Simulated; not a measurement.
A further run on Cr(C6H5OMe)(CO)3 (C10H8CrO4).

```yaml
crystal:
  periodic: [false, false, false]
  atoms:
    - {symbol: Cr, position_ang: [-0.450609, 0.546328, -0.776581]}
    - {symbol: C, position_ang: [0.753928, -0.221208, 0.981942]}
    - {symbol: O, position_ang: [1.954602, -0.834185, 1.037537]}
    - {symbol: C, position_ang: [2.017867, -2.239003, 0.817464]}
    - {symbol: C, position_ang: [0.788610, 1.207806, 0.950634]}
    - {symbol: C, position_ang: [-0.425837, 1.942477, 0.906849]}
    - {symbol: C, position_ang: [-1.685406, 1.277838, 0.903619]}
    - {symbol: C, position_ang: [-1.705234, -0.141786, 0.862404]}
    - {symbol: C, position_ang: [-0.498120, -0.902734, 0.913898]}
    - {symbol: H, position_ang: [3.090107, -2.504907, 0.844023]}
    - {symbol: H, position_ang: [1.600932, -2.507608, -0.176614]}
    - {symbol: H, position_ang: [1.485257, -2.804620, 1.612785]}
    - {symbol: H, position_ang: [1.766091, 1.706256, 0.934420]}
    - {symbol: H, position_ang: [-0.387220, 3.039974, 0.856183]}
    - {symbol: H, position_ang: [-2.619346, 1.850880, 0.838560]}
    - {symbol: H, position_ang: [-2.664700, -0.672466, 0.781563]}
    - {symbol: H, position_ang: [-0.545505, -1.996898, 0.868638]}
    - {symbol: C, position_ang: [0.883594, -0.166370, -1.802431]}
    - {symbol: O, position_ang: [1.744481, -0.643949, -2.434746]}
    - {symbol: C, position_ang: [-0.471201, 2.015492, -1.863354]}
    - {symbol: O, position_ang: [-0.488526, 2.961345, -2.550074]}
    - {symbol: C, position_ang: [-1.674753, -0.213698, -1.899281]}
    - {symbol: O, position_ang: [-2.469013, -0.698954, -2.607458]}
basis:
  gaussian: {orbitals: 6-31G}
magnetization: {spin_polarized: true, initial_magnetization: 2}
hamiltonian: {xc: {name: PBE}}
scf: {lower_state_search: full}
output: {forces: true}
```

```sh
$ dft run in.yaml --threads 4 --pin off --events-out ev --progress --plain --max-ram 9574MiB
```

Output, abridged:

```
Functional definition: PBE
2659 factors; their error is unknown
mean field evaluation 1: about -47058.4814 eV, gradient 5.6e1 eV
mean field evaluation 2: about -46968.2708 eV, gradient 1.5e2 eV
mean field evaluation 4: about -47064.9573 eV, gradient 3.8e1 eV
mean field evaluation 8: about -47072.9467 eV, gradient 1.3e1 eV
mean field evaluation 16: about -47073.5762 eV, gradient 5.1e0 eV
mean field evaluation 32: about -47073.5172 eV, gradient 2.2e-5 eV
mean field evaluation 64: about -47068.4872 eV, gradient 2.7e1 eV
mean field evaluation 96: about -47071.6913 eV, gradient 4.4e0 eV
mean field evaluation 128: about -47073.3028 eV, gradient 1.8e0 eV
mean field evaluation 160: about -47073.4750 eV, gradient 1.7e0 eV
mean field evaluation 192: about -47057.2291 eV, gradient 6.1e1 eV
mean field evaluation 224: about -47073.5501 eV, gradient 6.8e-1 eV
mean field evaluation 256: about -47073.4817 eV, gradient 1.7e0 eV
mean field evaluation 288: about -47072.6763 eV, gradient 8.7e0 eV
mean field evaluation 320: about -47073.4749 eV, gradient 2.1e-1 eV
mean field evaluation 352: about -47073.1487 eV, gradient 4.4e-1 eV
mean field evaluation 384: about -46949.9347 eV, gradient 1.2e2 eV
mean field evaluation 416: about -47073.5144 eV, gradient 8.0e-2 eV
mean field evaluation 448: about -47049.3600 eV, gradient 7.9e1 eV
mean field evaluation 480: about -46996.2526 eV, gradient 1.6e2 eV
mean field -47073.52024439 eV, -1729.9199614035 hartree, gradient 1.5e-6 eV, S^2 2.007948; 23 other end points of the search recorded, 0 dependent functions left out
reference -47073.52032314 eV, -1729.9199642972 hartree; 63, 61 occupied and 108, 110 virtual orbitals, 2659 factors
Total energy: -47073.52032314 eV, -1729.9199642972 hartree
Atom 0 at    -0.450609     0.546328    -0.776581 Å, force    -0.418778     1.118884    -2.187386 eV/Å
Atom 1 at     0.753928    -0.221208     0.981942 Å, force    -1.222697     0.344365     0.205181 eV/Å
Atom 2 at     1.954602    -0.834185     1.037537 Å, force     0.912335     0.566441     0.203099 eV/Å
Atom 3 at     2.017867    -2.239003     0.817464 Å, force     0.231068    -1.470628    -0.173875 eV/Å
Atom 4 at     0.788610     1.207806     0.950634 Å, force     1.730490    -0.138358     1.555555 eV/Å
Atom 5 at    -0.425837     1.942477     0.906849 Å, force    -0.817507     1.004500    -0.210592 eV/Å
Atom 6 at    -1.685406     1.277838     0.903619 Å, force    -0.227510     0.443093     0.174901 eV/Å
Atom 7 at    -1.705234    -0.141786     0.862404 Å, force    -1.487547    -0.125822     0.119531 eV/Å
Atom 8 at    -0.498120    -0.902734     0.913898 Å, force     1.217591    -1.366729     0.950459 eV/Å
Atom 9 at     3.090107    -2.504907     0.844023 Å, force    -0.240230     0.089971    -0.006365 eV/Å
Atom 10 at     1.600932    -2.507608    -0.176614 Å, force     0.076726     0.014816     0.177237 eV/Å
Atom 11 at     1.485257    -2.804620     1.612785 Å, force     0.083645     0.110315    -0.152539 eV/Å
Atom 12 at     1.766091     1.706256     0.934420 Å, force    -0.277813    -0.142417    -0.058147 eV/Å
Atom 13 at    -0.387220     3.039974     0.856183 Å, force    -0.043809    -0.298433     0.048037 eV/Å
Atom 14 at    -2.619346     1.850880     0.838560 Å, force     0.220501    -0.129483     0.047662 eV/Å
Atom 15 at    -2.664700    -0.672466     0.781563 Å, force     0.266366     0.166308     0.045486 eV/Å
Atom 16 at    -0.545505    -1.996898     0.868638 Å, force     0.010438     0.292585     0.026056 eV/Å
Atom 17 at     0.883594    -0.166370    -1.802431 Å, force    -1.934850     0.475784     1.074927 eV/Å
Atom 18 at     1.744481    -0.643949    -2.434746 Å, force     2.333083    -1.146374    -1.669193 eV/Å
Atom 19 at    -0.471201     2.015492    -1.863354 Å, force    -0.265085    -1.553242     1.349008 eV/Å
Atom 20 at    -0.488526     2.961345    -2.550074 Å, force    -0.009785     2.021613    -1.535585 eV/Å
Atom 21 at    -1.674753    -0.213698    -1.899281 Å, force     1.500216     0.654482     1.583717 eV/Å
Atom 22 at    -2.469013    -0.698954    -2.607458 Å, force    -1.636846    -0.931672    -1.567175 eV/Å
Dipole moment:    -0.032647    -0.273366     0.806223 e Å
```

Run time 6.7 min (4 threads of Arm Neoverse N1 on a shared host).

The 6-31G sets use Cartesian d functions.
